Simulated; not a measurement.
Reactions of CH₇BGe (`C[BH][GeH3]`).

Program: an electronic-structure code. Geometries: PBE0-D4/def2-TZVP. ΔE: electronic, gas phase. CCSD(T)/CBS is the MP2 limit (def2-TZVPP, def2-QZVPP) plus CCSD(T) − MP2 in def2-TZVPP, frozen cores. This one scheme is used for every species, atoms too. Open shells (•) are unrestricted, without spin–orbit coupling. Spin–orbit coupling would lower the free atoms: a little for F. Elements past krypton have def2 core potentials. For Ge, I outer-core shells are correlated without core-valence functions, so the limit isn't a true one: a few kJ/mol of doubt a bond, and 10 to 20 or more in all where bonds break to atoms. Scalar relativity is left out up to krypton. One conformer a species, not always the lowest.

Q: Order these by ΔE at CCSD(T)/CBS, lowest first. (Best estimate.)
A. `C[BH][GeH3]` + F• → `C[B][GeH3]`• + H–F
B. `C[BH][GeH3]` + `NC(=O)C=O` → `O=C[BH][GeH3]` + `CC(N)=O`
C. `C[BH][GeH3]` + HI → `CBI` + GeH₄
D. `C[BH][GeH3]` + `NB(O)F` → `NB(F)[O][GeH3]` + `BC`
E. `C[BH][GeH3]` + `O[SiH2]S` → `O[SiH2][S][GeH3]` + `BC`
F. `C[BH][GeH3]` + H• → `C[B][GeH3]`• + H₂
G. `C[BH][GeH3]` → `C[B][GeH3]`• + H•

A: A (-1.55 eV), C (-0.93 eV), E (-0.54 eV), D (-0.41 eV), F (-0.15 eV), B (+0.28 eV), G (+4.63 eV).

Largest T1 diagnostic: 0.018, for `O=C[BH][GeH3]`.

Wall-clock times of runs on species here (2 to 10 atoms): PBE0-D4/def2-TZVPP single point (15 runs), 0.05 to 4.7 s each; PBE0-D4/def2-TZVP vibrational analysis (13 runs), 0.15 s to 3 min each. They ran on 2 to 4 threads of various AMD EPYC, Arm Neoverse and Intel Xeon processors (where recorded). Some hosts were shared, so the times are rough. The program was a development build.
